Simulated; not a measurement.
All-electron atom: the americium ion Am31+ in [Kr] 4d10 4f14 5s2 5p2.

Method: scalar-relativistic Kohn-Sham, PBE, spin-unpolarised, spherical densities, point nucleus; computed with a radial shooting solver on a logarithmic mesh with Libxc functionals.

Energy parts (hartree):
total: -29963.1531
kinetic: 35888.4463
electron-nucleus: -74235.3051
Hartree: 8848.3020
exchange-correlation: -464.5962

Orbitals (lengths in bohr, moments of r in powers of bohr):
| orbital | occ. | eigenvalue (hartree) | <r> | <1/r> |
|---|---|---|---|---|
| 1s | 2 | -4652.008 | 0.01298 | 130.7 |
| 2s | 2 | -907.7949 | 0.05450 | 30.80 |
| 2p | 6 | -750.6101 | 0.05130 | 25.18 |
| 3s | 2 | -255.8155 | 0.1406 | 11.32 |
| 3p | 6 | -212.5136 | 0.1456 | 9.756 |
| 3d | 10 | -177.1307 | 0.1326 | 9.018 |
| 4s | 2 | -89.64785 | 0.3015 | 4.986 |
| 4p | 6 | -75.38617 | 0.3252 | 4.357 |
| 4d | 10 | -61.82098 | 0.3344 | 3.956 |
| 4f | 14 | -47.78418 | 0.3226 | 3.643 |
| 5s | 2 | -42.09114 | 0.5805 | 2.469 |
| 5p | 2 | -36.89072 | 0.6310 | 2.205 |

The highest occupied level is 5p at -1003.8 eV. For comparison, the ionisation energy in NIST's Atomic Spectra Database is 1090 eV (theoretical). In exact Kohn-Sham theory the highest level is minus the ionisation energy; the functional's error, spin-orbit coupling or QED terms that a run lacks, the filling of open shells and the uncertainty of a tabulated value can all part the two. Summed over all electrons, <r^2> = 5.954 bohr^2, which gives a Langevin (diamagnetic) susceptibility term of -4.72 x 10^-6 cm^3/mol. The density falls to 0.001 e/bohr^3 at r = 1.36 bohr.

Beside tabulated values, note that spin-unpolarised runs miss the spin-polarisation part of the exchange energy of open shells, and scalar-relativistic runs lack spin-orbit coupling.

Cost: the run behind this took 0.2 s on one thread (processor not recorded).
